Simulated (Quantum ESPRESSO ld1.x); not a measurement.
Values are calculated unless marked as measured or tabulated.
Question: The aim is the polonium ion Po+ in [Hg] 6p3. What will ld1.x (Quantum ESPRESSO 7.5) do with this input?

```
 &input
    iswitch=1,
    rel=1,
    dft='PW',
    config='[Hg] 6p3',
    verbosity='high',
    atom='D2',
    prefix='ld1',
    max_out_wfc=37,
    file_charge='ld1.rho',
 /
```

Answer: Crashed. The symbol names no element; the program warns, takes a nuclear charge of zero and dies without a result.

Output (excerpt):

```
     Program LD1 v.7.5 starts

WARNING: Atom  D not found
```

Run on one thread of a shared host, so times are rough (Intel(R) Xeon(R) Processor @ 2.60GHz): 0.32 s of CPU time, 1.3 s wall.
